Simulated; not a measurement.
Gas-phase electronic energies from the program, PBE0-D4/def2-TZVP geometries. CCSD(T)/CBS is the MP2 limit (def2-TZVPP, def2-QZVPP) plus CCSD(T) − MP2 in def2-TZVPP, frozen cores. This one scheme is used for every species. DFT in def2-TZVPP. One conformer a species, not always the lowest.

`NCS` + `[SiH3]CS` → `[SiH3]CSCS` + NH₃  (substitution at a C–N bond)

```json
{"level": "CAM-B3LYP-D4", "ΔE (kJ/mol)": "-27.1"}
{"level": "MP2/CBS(def2)", "ΔE (kJ/mol)": "-42.6"}
```

Q: What does CCSD(T)/CBS give? (An estimate is asked.)

A: the program gave: -35.2 kJ/mol. The listed levels differ from it by 8.1, -7.4 kJ/mol.

Q: What do rigid-rotor, harmonic-oscillator terms from PBE0-D4/def2-TZVP frequencies (298.15 K, 1 bar) make of the CCSD(T)/CBS value? (Best estimate.)

A: the program gave: ΔZPE = -0.3 kJ/mol, ΔH = -32.6 kJ/mol, ΔS = -17 J/(mol·K), ΔG = -27.4 kJ/mol. Modes under 50 cm⁻¹ make the entropy rough.

Largest T1 diagnostic among the species: 0.011.

The D4 term adds −9.3 kJ/mol with B3LYP and −5.5 kJ/mol with PBE0; it sums over pairs of atoms, weighted by their polarisabilities, and B3LYP, whose exchange is more repulsive, gets the larger term. At CCSD(T), def2-SVP lies +19.6 kJ/mol from the extrapolated value and def2-TZVPP +4.2 kJ/mol.

B3LYP here is the variant with VWN-RPA as its local correlation; programs differ in this.

CCSD(T)/CBS has its own doubt, a few kJ/mol and more with outer-core shells, so smaller differences from it don't rank the levels.

Wall times of runs on species here (4 to 13 atoms): CCSD(T)/def2-SVP single point (4 runs), 0.51 to 3.4 s each; B3LYP-D4/def2-TZVPP single point (4 runs), 0.83 to 6.5 s each; PBE0-D4/def2-TZVP relaxation (4 runs), 2.4 to 36 s each; PBE0-D4/def2-TZVP vibrational analysis (4 runs), 7.5 s to 2.2 min each. They ran on 2 to 4 threads of various AMD EPYC and Arm Neoverse processors (where recorded). Some hosts were shared with other jobs. The program was a development build.
